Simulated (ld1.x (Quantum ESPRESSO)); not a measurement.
# Logarithmic derivatives: plutonium (Pu), ultrasoft

- Element: plutonium (Pu)
- Generator: ld1.x (Quantum ESPRESSO) 7.5
- Type: ultrasoft
- Functional: PBE
- Relativity: scalar-relativistic
- Frozen core: [Xe] 4f14 5d10
- Valence charge: 16
- Reference configuration: 5f6 6s2 6p6 6d1 7s1 7p0
- Partial waves: 6s (bound): rcut 2.15, rcutus 2.30 bohr; 7s (bound): rcut 2.15, rcutus 2.30 bohr; 6p (bound): rcut 2.45, rcutus 2.80 bohr; 7p (bound, empty): rcut 2.45, rcutus 2.80 bohr; 6d (bound): rcut 3.95, rcutus 4.30 bohr; 6d channel at 4.05 Ry: rcut 3.95, rcutus 4.30 bohr; 5f (bound): rcut 1.15, rcutus 1.60 bohr; 5f channel at 2.05 Ry: rcut 1.15, rcutus 1.60 bohr
- Local potential: all-electron potential smoothed inside 2.40 bohr (lloc = -1)
- Core correction: none
- Augmentation charge: PSQ, radius 0.95 bohr

The phase is arctan(r·u′/u) with u = r·R(r), unwrapped; energies in Ry, scanned from -6 to 5 Ry. A pole is an energy at which the radial function vanishes at the test radius. The pseudo phase is shifted by a multiple of π to meet the all-electron one at the reference energy, and phase errors are pseudo minus all-electron; the curves can meet again beyond the range given. Levels narrower than the energy grid can be missing from the lists of poles.

```csv
channel,radius (bohr),reference energy (Ry),"poles, all-electron","poles, pseudo",unbroken range about the reference energy with phases within 0.05 rad,phase error 1 Ry above the reference energy (rad)
s,4.66,-0.27,"0.14, 2.82","0.14, 2.84",below 4.3,+0.001
d,4.66,-0.08,"0.12, 2.09","0.11, 1.80, 4.87",below 0.5,-0.841
f,4.66,-0.11,"-0.10, 1.54, 4.04","-0.10, 1.54, 4.05",the whole range,+0.000
```

The ghost test of this file was not conclusive. Its overlap operator is not positive definite in a basis up to 400 Ry (lowest eigenvalue p -0.10), so the file is unfit for use: the generalised eigenproblem breaks down once the basis is large enough, and its test numbers describe a broken file.

Phases in the s channel:

| E (Ry) | all-electron | pseudo |
| --- | --- | --- |
| -6.00 | 1.480 | 1.480 |
| -5.74 | 1.478 | 1.478 |
| -5.48 | 1.476 | 1.476 |
| -5.22 | 1.473 | 1.473 |
| -4.96 | 1.471 | 1.471 |
| -4.70 | 1.468 | 1.468 |
| -4.44 | 1.464 | 1.464 |
| -4.18 | 1.461 | 1.461 |
| -3.92 | 1.457 | 1.457 |
| -3.66 | 1.452 | 1.452 |
| -3.40 | 1.448 | 1.448 |
| -3.14 | 1.442 | 1.442 |
| -2.88 | 1.435 | 1.435 |
| -2.62 | 1.427 | 1.427 |
| -2.36 | 1.418 | 1.418 |
| -2.10 | 1.406 | 1.406 |
| -1.84 | 1.392 | 1.392 |
| -1.58 | 1.372 | 1.372 |
| -1.32 | 1.344 | 1.344 |
| -1.06 | 1.300 | 1.300 |
| -0.80 | 1.211 | 1.211 |
| -0.54 | 0.933 | 0.933 |
| -0.28 | -0.776 | -0.776 |
| -0.02 | -1.460 | -1.460 |
| 0.24 | -1.614 | -1.614 |
| 0.50 | -1.709 | -1.709 |
| 0.76 | -1.819 | -1.818 |
| 1.02 | -2.041 | -2.038 |
| 1.28 | -2.958 | -2.936 |
| 1.54 | -4.197 | -4.188 |
| 1.80 | -4.481 | -4.477 |
| 2.06 | -4.587 | -4.584 |
| 2.32 | -4.644 | -4.642 |
| 2.58 | -4.684 | -4.681 |
| 2.84 | -4.715 | -4.712 |
| 3.10 | -4.742 | -4.739 |
| 3.36 | -4.771 | -4.766 |
| 3.62 | -4.804 | -4.797 |
| 3.88 | -4.849 | -4.837 |
| 4.14 | -4.926 | -4.901 |
| 4.40 | -5.112 | -5.032 |
| 4.66 | -6.025 | -5.506 |
| 4.92 | -7.366 | -7.085 |

Run time: the calculation behind this took 2.6 s of wall time on one thread (processor not recorded).
